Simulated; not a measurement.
All-electron atom: Np VI in [Rn] 5f2. Method: Dirac Kohn-Sham, PBE, spin-unpolarised, spherical densities, point nucleus; open shells are shared between the two j in proportion to 2j + 1; computed with a radial shooting solver on a logarithmic mesh with Libxc functionals.

Unscreened Slater integrals over Kohn-Sham orbitals (hartree). Large and small components are both included.

| integral | value |
|---|---|
| F0(5f7/2,5f7/2) | 0.73603 |
| F2(5f7/2,5f7/2) | 0.37269 |
| F4(5f7/2,5f7/2) | 0.24487 |
| F6(5f7/2,5f7/2) | 0.18020 |
| F0(5f7/2,5f5/2) | 0.74247 |
| F2(5f7/2,5f5/2) | 0.37583 |
| F4(5f7/2,5f5/2) | 0.24694 |
| G2(5f7/2,5f5/2) | 0.37541 |
| G4(5f7/2,5f5/2) | 0.24671 |
| G6(5f7/2,5f5/2) | 0.18158 |
| F0(5f7/2,6p3/2) | 0.59486 |
| F2(5f7/2,6p3/2) | 0.26980 |
| G2(5f7/2,6p3/2) | 0.17209 |
| G4(5f7/2,6p3/2) | 0.13000 |
| F0(5f7/2,6p1/2) | 0.64304 |
| G4(5f7/2,6p1/2) | 0.16694 |
| F0(5f5/2,5f5/2) | 0.74910 |
| F2(5f5/2,5f5/2) | 0.37924 |
| F4(5f5/2,5f5/2) | 0.24924 |
| F0(5f5/2,6p3/2) | 0.59771 |
| F2(5f5/2,6p3/2) | 0.26793 |
| G2(5f5/2,6p3/2) | 0.16673 |
| G4(5f5/2,6p3/2) | 0.12660 |
| F0(5f5/2,6p1/2) | 0.64677 |
| G2(5f5/2,6p1/2) | 0.22259 |
| F0(6p3/2,6p3/2) | 0.52971 |
| F2(6p3/2,6p3/2) | 0.29260 |
| F0(6p3/2,6p1/2) | 0.55713 |
| G2(6p3/2,6p1/2) | 0.29042 |
| F0(6p1/2,6p1/2) | 0.59201 |

The run behind this took 0.27 s on one thread (processor not recorded).
